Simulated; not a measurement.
Reactions of CH₅GaO, SMILES `O[CH2][GaH2]`.

Gas-phase electronic energies from the program, PBE0-D4/def2-TZVP geometries. CBS: MP2 limit from def2 TZ/QZ plus the TZ coupled-cluster correction, frozen cores. This one scheme is used for every species, atoms too. Functionals use def2-TZVPP. Open shells (•) are unrestricted, without spin–orbit coupling. Spin–orbit coupling would lower the free atoms: a little for C, O; clearly for Ga. Elements past krypton have def2 core potentials. Bonds to Ga, Se, Sn are less sure, by a few kJ/mol each and by 10 to 20 or more in all where they break to atoms, as the def2 sets lack core-valence functions. Scalar relativity is left out up to krypton. Each species was taken in one conformer, which may not be the lowest. Close contacts that the SMILES don't draw, and that count in the energies: Ga···O 2.10 Å in `[CH3][Al]([OH])[Se][GaH2]`; Ga···S 2.62 Å in `S[CH2][GaH2]`.

```json
{"reaction": "`O[CH2][GaH2]` + `CCO` → `CC[O][GaH2]` + CH₃OH", "CCSD/CBS(def2) (kcal/mol)": "-22.4", "PBE-D4 (kcal/mol)": "-22.4", "CCSD(T)/CBS(def2) (kcal/mol)": "-22.8"}
{"reaction": "`O[CH2][GaH2]` + `[CH3][Al]([OH])[SeH]` → `[CH3][Al]([OH])[Se][GaH2]` + CH₃OH", "CCSD/CBS(def2) (kcal/mol)": "-44.0", "PBE-D4 (kcal/mol)": "-43.0", "CCSD(T)/CBS(def2) (kcal/mol)": "-44.6"}
{"reaction": "`O[CH2][GaH2]` → `[CH2]O`• + `[GaH2]`•", "CCSD/CBS(def2) (kcal/mol)": "68.9", "PBE-D4 (kcal/mol)": "63.7", "CCSD(T)/CBS(def2) (kcal/mol)": "70.7"}
{"reaction": "`O[CH2][GaH2]` + H₂S → `S[CH2][GaH2]` + H₂O", "CCSD/CBS(def2) (kcal/mol)": "-18.5", "PBE-D4 (kcal/mol)": "-19.3", "CCSD(T)/CBS(def2) (kcal/mol)": "-19.9"}
{"reaction": "`O[CH2][GaH2]` + `C=C` → `C=C[CH2][GaH2]` + H₂O", "CCSD/CBS(def2) (kcal/mol)": "-23.1", "PBE-D4 (kcal/mol)": "-24.7", "CCSD(T)/CBS(def2) (kcal/mol)": "-24.8"}
{"reaction": "`O[CH2][GaH2]` + `NCN` → `NCNCO` + `[GaH3]`", "CCSD/CBS(def2) (kcal/mol)": "0.3", "PBE-D4 (kcal/mol)": "-1.6", "CCSD(T)/CBS(def2) (kcal/mol)": "0.0"}
{"reaction": "`O[CH2][GaH2]` + `[OH][SnH3]` → `OC[O][SnH3]` + `[GaH3]`", "CCSD/CBS(def2) (kcal/mol)": "5.7", "PBE-D4 (kcal/mol)": "4.2", "CCSD(T)/CBS(def2) (kcal/mol)": "5.7"}
{"reaction": "`O[CH2][GaH2]` → `[CH2]` (triplet) + `[OH][GaH2]`", "CCSD/CBS(def2) (kcal/mol)": "63.7", "PBE-D4 (kcal/mol)": "68.8", "CCSD(T)/CBS(def2) (kcal/mol)": "66.0"}
{"reaction": "`O[CH2][GaH2]` + `F[SiH2]N[SiH3]` → `F[SiH2][N]([SiH3])[GaH2]` + CH₃OH", "CCSD/CBS(def2) (kcal/mol)": "-23.0", "PBE-D4 (kcal/mol)": "-21.8", "CCSD(T)/CBS(def2) (kcal/mol)": "-23.6"}
{"reaction": "`O[CH2][GaH2]` → C• + Ga• + 5 H• + O•", "CCSD/CBS(def2) (kcal/mol)": "585.0", "PBE-D4 (kcal/mol)": "595.6", "CCSD(T)/CBS(def2) (kcal/mol)": "592.7"}
```

Largest T1 diagnostic: 0.016, for `[CH2]O`•.

Wall-clock times of runs on species here (3 to 13 atoms): PBE-D4/def2-TZVPP single point (22 runs), 0.2 to 9.6 s each on 2 to 4 threads, plus one NVIDIA H100 GPU for 2 of the runs; PBE0-D4/def2-TZVPP single point (22 runs), 0.2 to 13 s each on 2 to 4 threads, plus one NVIDIA H100 GPU for 2 of the runs; CCSD(T)/def2-TZVPP single point (22 runs), 0.3 s to 6.7 min each on 2 to 4 threads, plus one NVIDIA H100 GPU for 3 of the runs; PBE0-D4/def2-TZVP relaxation (22 runs), 0.6 s to 2.9 min each on 2 to 4 threads, plus one NVIDIA H100 GPU for 3 of the runs; PBE0-D4/def2-TZVP vibrational analysis (18 runs), 0.8 s to 3.2 min each on 2 to 4 threads, plus one NVIDIA H100 GPU for 2 of the runs. They ran on various AMD EPYC, Arm Neoverse and Intel Xeon processors (where recorded). Some hosts and some GPUs were shared with other jobs. The program was a development build.
